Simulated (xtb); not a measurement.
xtb input:

```bash
xtb mol.xyz --gfn 2 --sp --chrg -1 --uhf 0
```
mol.xyz:
```
7

C      1.10126503    -0.42590153     0.11882443
N      0.05902261     0.36914836     0.25462138
C     -1.13701915     0.20228262    -0.27306636
H      2.03612484    -0.17060416     0.61036532
H      1.07185192    -1.35069917    -0.47726420
H     -1.39316111    -0.65888258    -0.90885189
H     -1.91344924     0.93786092    -0.08114727
```

Task: Which total energy does the run end on?

Result: -9.33516 Eh (GFN2-xTB).

It need not be the lowest isomer of its formula. Whether it binds its extra electron was not tested at this geometry.
